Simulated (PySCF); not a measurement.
**Db¹⁰¹⁺ (dubnium, charge +101): Hartree-Fock from Schrödinger to Dirac-Coulomb-Breit**

Occupied: 1s1/2, 2s1/2. Hartree-Fock calculated with PySCF 2.14 in an uncontracted even-tempered set (15 s from 38 bohr⁻², ratio 2.7; 14 p from 46 bohr⁻², ratio 2.7), Gaussian nucleus throughout. NR is non-relativistic, sf-X2C the spin-free one-electron X2C Hamiltonian, X2C adds the bare one-electron spin-orbit term, X2C-SNSO screens it by Boettger's factors, DC is four-component Dirac-Coulomb, and the Gaunt and Breit terms are added at first order (total energies over the DC spinors, levels after relaxing the spinors in that mean field). QED terms are absent. Levels marked empty are virtual spinors of this ion.

```csv
Hamiltonian,E (hartree),E − E(DC) (hartree),CPU seconds
NR,-13614.6326,3035.6067,0.39
sf-X2C,-16634.8013,15.4380,0.25
X2C,-16634.8013,15.4380,0.24
X2C-SNSO,-16634.8013,15.4380,0.23
DC,-16650.2393,0.0000,4.3
DC+Gaunt,-16625.6330,24.6063,7.7
DC+Breit,-16626.2436,23.9957,62
```

| level (eV) | NR | sf-X2C | X2C | X2C-SNSO | DC | DC+Gaunt | DC+Breit |
| --- | --- | --- | --- | --- | --- | --- | --- |
| 1s1/2 | -147073.3 | -177540.7 | -177540.7 | -177540.7 | -177899.9 | -177316.0 | -177324.0 |
| 2s1/2 | -35941.2 | -45525.1 | -45525.1 | -45525.1 | -45580.9 | -45501.9 | -45510.1 |
| 2p1/2 (empty) | -35341.4 | -38411.2 | -44756.3 | -44576.5 | -44662.1 | -44522.7 | -44537.1 |
| 2p3/2 (empty) | -35341.4 | -38411.2 | -36493.9 | -36526.2 | -36536.5 | -36475.5 | -36490.8 |
| 3s1/2 (empty) | -15620.3 | -18846.1 | -18846.1 | -18846.1 | -18861.3 | -18839.9 | -18843.3 |

```tsv
interval (eV)	X2C	X2C-SNSO	DC	DC+Gaunt	DC+Breit
2p3/2 − 2p1/2	8262	8050	8126	8047	8046
```

Weight of the small component: 1s1/2 0.176, 2s1/2 0.0448, 2p1/2 0.0447, 2p3/2 0.0363, 3s1/2 0.0186.

Koopmans' value for the highest occupied level at DC+Breit: 45510.1 eV, against an ionisation energy of 45400 ± 500 eV (theoretical estimate listed by NIST; NIST Atomic Spectra Database, ionization energies); the former lacks relaxation, correlation, QED and recoil.

The whole ladder took 77 s of wall time on 1 thread of AMD EPYC 7R43 64-Core Processor (shared host), launched as `OMP_NUM_THREADS=1 python relrun2.py TASK.json OUT` (a driver that calls PySCF for each Hamiltonian).
